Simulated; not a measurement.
Relaxation of C2H7NO2Si (13 atoms, charge 0, multiplicity 1), to a largest force component of 0.015 eV/Å in at most 40 steps.

Theory: RKS BLYP-D4/STO-3G.

```xyz
13
Properties=species:S:1:pos:R:3:forces:R:3
N -0.978 -1.563 -0.385 -2.76 3.70 -1.98
Si 0.328 -0.556 0.049 1.43 0.53 -2.25
C 0.819 -0.762 1.827 1.82 2.03 0.78
O 1.541 0.152 2.384 -0.50 -0.74 0.31
C -0.056 1.256 -0.349 -0.12 1.76 1.95
O -0.747 1.523 -1.571 -0.88 -3.63 -2.90
H -1.801 -1.132 0.129 -0.48 -0.52 -0.30
H -0.868 -2.438 0.025 0.36 -4.65 1.93
H 1.393 -1.014 -0.833 0.47 0.07 0.28
H 0.580 -1.706 2.359 -0.34 -0.84 0.60
H -0.696 1.663 0.494 0.52 -0.07 0.32
H 0.896 1.840 -0.333 0.43 0.00 0.51
H -0.940 2.496 -1.642 0.05 2.36 0.76
```

Q: Where does it end, and by what steps?

A: The run ended unconverged. Limits of this set-up: minimal basis. After 39 steps the energy has fallen by 0.965 eV; H12 moved furthest, 0.97 Å.

| step | energy less start (eV) | largest force component (eV/Å) | accepted |
| --- | --- | --- | --- |
| 0 | 0.0000 | 4.651 | yes |
| 2 | -0.7158 | 2.785 | yes |
| 4 | -0.9202 | 0.280 | yes |
| 6 | -0.9331 | 0.168 | yes |
| 8 | -0.9402 | 0.107 | yes |
| 10 | -0.9459 | 0.067 | yes |
| 12 | -0.9508 | 0.184 | yes |
| 14 | -0.9542 | 0.157 | yes |
| 16 | -0.9580 | 0.228 | yes |
| 18 | -0.9589 | 0.237 | no |
| 20 | -0.9614 | 0.056 | yes |
| 22 | -0.9630 | 0.177 | yes |
| 24 | -0.9641 | 0.043 | yes |
| 26 | -0.9493 | 0.528 | no |
| 28 | -0.9646 | 0.046 | yes |
| 30 | -0.9648 | 0.016 | yes |
| 32 | -0.9649 | 0.028 | yes |
| 34 | -0.9650 | 0.030 | yes |
| 36 | -0.9652 | 0.061 | yes |
| 38 | -0.9655 | 0.036 | yes |
| 39 | -0.9655 | 0.075 | yes |

```xyz
13
Properties=species:S:1:pos:R:3
N -1.327 -1.533 -0.134
Si 0.192 -0.565 -0.042
C 1.109 -0.684 1.674
O 1.308 0.293 2.466
C -0.245 1.271 -0.326
O 0.122 1.643 -1.731
H -1.939 -1.272 0.703
H -1.083 -2.552 0.080
H 1.083 -1.085 -1.074
H 1.451 -1.735 1.981
H -1.338 1.432 -0.125
H 0.308 1.895 0.430
H -0.169 2.648 -1.748
```

Run time: 75 s on 1 thread of Intel(R) Xeon(R) 6975P-C (Granite Rapids) (shared host), peak memory 0.17 GiB.
